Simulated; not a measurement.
`FC[SiH2][InH2]` + `N=CO` → `[SiH3][InH2]` + `O/C=N/CF`  (formal exchange of groups at the Si–C bond)

Calculated with an electronic-structure code (gas phase, PBE0-D4/def2-TZVP geometries, no zero-point term in ΔE). CCSD(T)/CBS is the MP2 limit (def2-TZVPP, def2-QZVPP) plus CCSD(T) − MP2 in def2-TZVPP, frozen cores. This one scheme is used for every species. DFT in def2-TZVPP. def2 core potentials past Kr. For In outer-core shells are correlated without core-valence functions, which leaves a few kJ/mol of doubt a bond. Each species was taken in one conformer, which may not be the lowest.

CCSD(T)/CBS gives +18.4 kJ/mol.

Q: Another level gave +11.8 kJ/mol. Which?
A. r2SCAN/def2-TZVPP
B. HF/def2-TZVPP
C. ωB97M-V/def2-TZVPP
D. BHLYP/def2-TZVPP

A: A. r2SCAN 11.8, HF/def2-TZVPP -1.7, BHLYP 5.4, ωB97M-V 16.7 kJ/mol.

Largest T1 diagnostic among the species: 0.014.

At CCSD(T), def2-SVP lies −18.6 kJ/mol from the extrapolated value and def2-TZVPP −5.9 kJ/mol. Leaving LDA and LC-ωPBE aside and taking each functional with its dispersion term where it has one, the values, not all of them listed here, spread over 7.7 kJ/mol, from PBE-QIDH to ωB97M-V. LDA lies −6.4 kJ/mol from PBE without D4. The D4 term adds +3.9 kJ/mol with B3LYP and +2.0 kJ/mol with PBE0; it sums over pairs of atoms, weighted by their polarisabilities, and B3LYP, whose exchange is more repulsive, gets the larger term.

CCSD(T)/CBS has its own doubt, a few kJ/mol and more with outer-core shells, so smaller differences from it don't rank the levels.

B3LYP here is the variant with VWN-RPA as its local correlation; programs differ in this.

Wall times of runs on species here (6 to 10 atoms): PBE0-D4/def2-TZVPP single point (4 runs), 0.85 to 3.2 s each on 2 to 4 threads; B97M-V/def2-TZVPP single point (4 runs), 3.3 to 11 s each on 2 to 4 threads; PBE0-D4/def2-TZVP relaxation (4 runs), 8 to 64 s each on 2 to 4 threads; CCSD(T)/def2-QZVPP single point, 9.2 min on 2 threads. They ran on Arm Neoverse V1 or Arm Neoverse V2 (where recorded). Some hosts were shared with other jobs. The program was a development build.
